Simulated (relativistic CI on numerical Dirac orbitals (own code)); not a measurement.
# Th³⁺: resonant inelastic scattering at the M4,5 edge

Computed with this model: Dirac-Coulomb-Breit CI, orbitals from a KLI potential per configuration, a model potential for QED, valence Slater integrals scaled by 0.7, Kramers-Heisenberg scattering through one core-hole configuration in a parametric crystal field; configurations [Rn] 5f → [Ar] 3d9 4s2 4p6 4d10 4f14 5s2 5p6 5d10 5f2 6s2 6p6; 300 K; core-hole width 4.5 eV; summed over polarisations. Incident energies are the highest absorption maxima for each field (at most a few, so the weaker spin-orbit partner edge can be absent), on the computed scale of the free ion. Intensities are in per cent of the strongest line above 0.02 eV; levels within 1 cm⁻¹ are merged; final levels count from the ground level, the first row holds all elastic scattering, lines under 0.4 are left out and each table stops after 24 rows. The scale of the Slater integrals is a model choice and moves the terms in proportion.

Field parameters in Wybourne normalisation; cubic f-shell fields have B⁴₄ = √(5/14) B⁴₀ and B⁶₄ = −√(7/2) B⁶₀. The field is a parameter set, without covalency.

S is read from ⟨S²⟩ = S(S + 1).

Oh, B40 = 4640, B60 = 2180 cm⁻¹:

| Final level (eV) | Degeneracy | Irrep | S | 3333.5 eV | 3490.8 eV |
| --- | --- | --- | --- | --- | --- |
| 0.000 | 2 | Γ7 | 0.50 | 2664.5 | 780.5 |
| 0.116 | 4 | Γ8 | 0.50 | 30.1 | 100.0 |
| 0.497 | 2 | Γ7 | 0.50 | 4.3 | 1.4 |
| 0.606 | 4 | Γ8 | 0.50 | 12.8 | 10.8 |
| 0.757 | 2 | Γ6 | 0.50 | 3.3 | 0.1 |

D4h, B20 = -2840, B40 = -980, B44 = 1730, B60 = 1880, B64 = -1720 cm⁻¹:

```tsv
Final level (eV)	Degeneracy	Irrep	S	3333.6 eV	3490.9 eV
0.000	2	Γ6	0.50	5084.2	1552.3
0.065	2	Γ7	0.50	30.4	100.0
0.202	2	Γ7	0.50	18.3	43.3
0.481	2	Γ6	0.50	11.4	3.9
0.520	2	Γ7	0.50	10.4	3.9
0.633	2	Γ7	0.50	7.9	0.5
0.695	2	Γ6	0.50	3.8	1.1
```

Oh, B40 = -6780, B60 = -1350 cm⁻¹:

```tsv
Final level (eV)	Degeneracy	Irrep	S	3333.5 eV	3490.8 eV
0.000	4	Γ8	0.50	5021.2	1589.8
0.273	2	Γ7	0.50	29.5	100.0
0.401	2	Γ6	0.50	8.7	2.4
0.640	4	Γ8	0.50	18.5	12.2
0.770	2	Γ7	0.50	21.4	2.5
```

For the first field the strongest loss at the lowest incident energy is the level at 0.12 eV (S = 0.50, against 0.50 in the thermal ground state).
